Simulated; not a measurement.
All-electron atom: neutral hassium in [Rn] 5f14 6d6 7s2.

Method: scalar-relativistic Kohn-Sham, AM05, spin-polarised, spherical densities, point nucleus; open shells are filled with parallel spins first (spin-orbit coupling, left out, can overturn this in heavy ions); computed with a radial shooting solver on a logarithmic mesh with Libxc functionals.

Energy parts (hartree):
total: -42606.0390
kinetic: 55427.7727
electron-nucleus: -112756.6011
Hartree: 15342.0173
exchange-correlation: -619.2279

Orbitals (lengths in bohr, moments of r in powers of bohr; r(90%) holds 90 % of the orbital's charge):
1s down: occ. 1; eigenvalue (hartree) -6432.657; r(90%) 0.0198; <r^4> 7.709e-08; <r^2> 0.0001581; <1/r> 173.8
1s up: occ. 1; eigenvalue (hartree) -6432.657; r(90%) 0.0198; <r^4> 7.709e-08; <r^2> 0.0001581; <1/r> 173.8
2s up: occ. 1; eigenvalue (hartree) -1286.485; r(90%) 0.0693; <r^4> 9.638e-06; <r^2> 0.002315; <1/r> 40.89
2s down: occ. 1; eigenvalue (hartree) -1286.481; r(90%) 0.0693; <r^4> 9.638e-06; <r^2> 0.002315; <1/r> 40.89
2p up: occ. 3; eigenvalue (hartree) -985.4482; r(90%) 0.0717; <r^4> 0.00001109; <r^2> 0.002342; <1/r> 29.83
2p down: occ. 3; eigenvalue (hartree) -985.4449; r(90%) 0.0717; <r^4> 0.00001109; <r^2> 0.002342; <1/r> 29.83
3s up: occ. 1; eigenvalue (hartree) -340.8621; r(90%) 0.169; <r^4> 0.0003424; <r^2> 0.01501; <1/r> 14.65
3s down: occ. 1; eigenvalue (hartree) -340.8605; r(90%) 0.169; <r^4> 0.0003424; <r^2> 0.01501; <1/r> 14.65
3p up: occ. 3; eigenvalue (hartree) -260.2515; r(90%) 0.185; <r^4> 0.0004880; <r^2> 0.01765; <1/r> 11.65
3p down: occ. 3; eigenvalue (hartree) -260.2499; r(90%) 0.185; <r^4> 0.0004880; <r^2> 0.01765; <1/r> 11.65
3d up: occ. 5; eigenvalue (hartree) -208.6359; r(90%) 0.175; <r^4> 0.0003893; <r^2> 0.01499; <1/r> 10.55
3d down: occ. 5; eigenvalue (hartree) -208.6333; r(90%) 0.175; <r^4> 0.0003893; <r^2> 0.01499; <1/r> 10.55
4s up: occ. 1; eigenvalue (hartree) -95.09090; r(90%) 0.349; <r^4> 0.006464; <r^2> 0.06736; <1/r> 6.401
4s down: occ. 1; eigenvalue (hartree) -95.08793; r(90%) 0.349; <r^4> 0.006464; <r^2> 0.06736; <1/r> 6.401
4p up: occ. 3; eigenvalue (hartree) -69.02699; r(90%) 0.392; <r^4> 0.01021; <r^2> 0.08409; <1/r> 5.265
4p down: occ. 3; eigenvalue (hartree) -69.02413; r(90%) 0.392; <r^4> 0.01021; <r^2> 0.08408; <1/r> 5.265
4d up: occ. 5; eigenvalue (hartree) -49.37605; r(90%) 0.413; <r^4> 0.01243; <r^2> 0.09065; <1/r> 4.725
4d down: occ. 5; eigenvalue (hartree) -49.37272; r(90%) 0.413; <r^4> 0.01243; <r^2> 0.09065; <1/r> 4.725
4f up: occ. 7; eigenvalue (hartree) -30.55546; r(90%) 0.408; <r^4> 0.01164; <r^2> 0.08293; <1/r> 4.375
4f down: occ. 7; eigenvalue (hartree) -30.55232; r(90%) 0.408; <r^4> 0.01164; <r^2> 0.08292; <1/r> 4.375
5s up: occ. 1; eigenvalue (hartree) -23.59430; r(90%) 0.683; <r^4> 0.09668; <r^2> 0.2638; <1/r> 3.012
5s down: occ. 1; eigenvalue (hartree) -23.58767; r(90%) 0.683; <r^4> 0.09669; <r^2> 0.2639; <1/r> 3.012
5p up: occ. 3; eigenvalue (hartree) -15.02007; r(90%) 0.794; <r^4> 0.1750; <r^2> 0.3521; <1/r> 2.480
5p down: occ. 3; eigenvalue (hartree) -15.01417; r(90%) 0.794; <r^4> 0.1749; <r^2> 0.3521; <1/r> 2.479
5d up: occ. 5; eigenvalue (hartree) -8.00068; r(90%) 0.920; <r^4> 0.3130; <r^2> 0.4602; <1/r> 2.105
5d down: occ. 5; eigenvalue (hartree) -7.99450; r(90%) 0.920; <r^4> 0.3120; <r^2> 0.4597; <1/r> 2.105
6s up: occ. 1; eigenvalue (hartree) -3.89312; r(90%) 1.45; <r^4> 1.931; <r^2> 1.167; <1/r> 1.324
6s down: occ. 1; eigenvalue (hartree) -3.86269; r(90%) 1.44; <r^4> 1.892; <r^2> 1.157; <1/r> 1.331
6p up: occ. 3; eigenvalue (hartree) -1.75441; r(90%) 1.86; <r^4> 5.308; <r^2> 1.893; <1/r> 1.006
6p down: occ. 3; eigenvalue (hartree) -1.69471; r(90%) 1.85; <r^4> 5.158; <r^2> 1.864; <1/r> 1.016
5f up: occ. 7; eigenvalue (hartree) -1.57321; r(90%) 1.23; <r^4> 1.037; <r^2> 0.7613; <1/r> 1.624
5f down: occ. 7; eigenvalue (hartree) -1.55816; r(90%) 1.22; <r^4> 1.000; <r^2> 0.7514; <1/r> 1.631
7s up: occ. 1; eigenvalue (hartree) -0.30983; r(90%) 3.97; <r^4> 108.6; <r^2> 8.324; <1/r> 0.4669
7s down: occ. 1; eigenvalue (hartree) -0.24762; r(90%) 4.24; <r^4> 140.8; <r^2> 9.303; <1/r> 0.4432
6d up: occ. 5; eigenvalue (hartree) -0.21846; r(90%) 3.19; <r^4> 47.46; <r^2> 5.002; <1/r> 0.6295
6d down: occ. 1; eigenvalue (hartree) -0.14095; r(90%) 3.43; <r^4> 67.15; <r^2> 5.617; <1/r> 0.6136

The highest occupied level is 6d down at -3.835 eV. The density falls to 0.001 e/bohr^3 at r = 4.60 bohr. Summed over all electrons, <r^2> = 82.69 bohr^2, which gives a Langevin (diamagnetic) susceptibility term of -65.5 x 10^-6 cm^3/mol.

Timing: the calculation behind this needed 0.59 s of wall time on one thread (processor not recorded).
